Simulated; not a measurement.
All-electron atom: No II in [Rn] 5f12 7s1 7p2 (not the ground configuration).

Calculated with a radial shooting solver on a logarithmic mesh with Libxc functionals: Dirac Kohn-Sham, PBE, spin-unpolarised, spherical densities, finite nucleus; open shells are shared between the two j in proportion to 2j + 1; Fermi nuclear charge, rms radius 5.9 fm (estimated from 0.836 A^(1/3) + 0.57 fm).

Energy parts (eV):
part                       energy
total                 -1000248.51
kinetic                1306434.36
electron-nucleus      -2656140.49
Hartree                 365297.90
exchange-correlation    -15840.29

Orbitals (lengths in bohr, moments of r in powers of bohr; <r^-3> diverges for s and p1/2; r(max) is where P^2 peaks):
orbital,occ.,eigenvalue (eV),<r>,<r^2>,<r^-3>,r(max)
1s1/2,2,-149492.3,0.01162,0.0001930,-,0.006636
2s1/2,2,-29100.70,0.04784,0.002789,-,0.04114
2p1/2,2,-28214.60,0.03804,0.001866,-,0.02831
2p3/2,4,-21728.74,0.04974,0.003019,51760,0.03864
3s1/2,2,-7594.299,0.1253,0.01816,-,0.1170
3p1/2,2,-7176.785,0.1169,0.01609,-,0.1074
3p3/2,4,-5642.614,0.1377,0.02209,13450,0.1276
3d3/2,4,-4986.519,0.1180,0.01636,2418,0.09730
3d5/2,6,-4696.504,0.1240,0.01792,1739,0.1025
4s1/2,2,-2061.128,0.2700,0.08251,-,0.2592
4p1/2,2,-1864.539,0.2666,0.08109,-,0.2540
4p3/2,4,-1444.348,0.3060,0.1064,3757,0.2920
4d3/2,4,-1134.794,0.2991,0.1031,648.4,0.2784
4d5/2,6,-1061.091,0.3103,0.1106,451.7,0.2888
4f5/2,6,-653.2307,0.2920,0.09898,118.3,0.2400
4f7/2,8,-632.5116,0.2973,0.1024,109.0,0.2444
5s1/2,2,-495.0330,0.5461,0.3337,-,0.5249
5p1/2,2,-412.5092,0.5608,0.3535,-,0.5342
5p3/2,4,-301.6552,0.6427,0.4639,984.6,0.6091
5d3/2,4,-180.8456,0.6981,0.5534,147.2,0.6415
5d5/2,6,-164.4867,0.7255,0.5976,100.4,0.6645
6s1/2,2,-85.1929,1.184,1.565,-,1.089
6p1/2,2,-59.5575,1.301,1.900,-,1.170
6p3/2,4,-41.0090,1.550,2.700,153.9,1.376
5f5/2,5.14286,-30.3309,0.9689,1.125,15.42,0.7692
5f7/2,6.85714,-27.7579,0.9970,1.194,13.80,0.7851
7s1/2,1,-14.6691,2.989,9.979,-,2.656
7p1/2,0.666667,-9.7064,3.577,14.33,-,3.164
7p3/2,1.33333,-7.6864,4.175,19.48,17.63,3.723

The highest occupied level is 7p3/2 at -7.686 eV. The density falls to 0.001 e/bohr^3 at r = 5.23 bohr.

Run time: the calculation behind this needed 0.23 s (wall time) on one thread (processor not recorded).
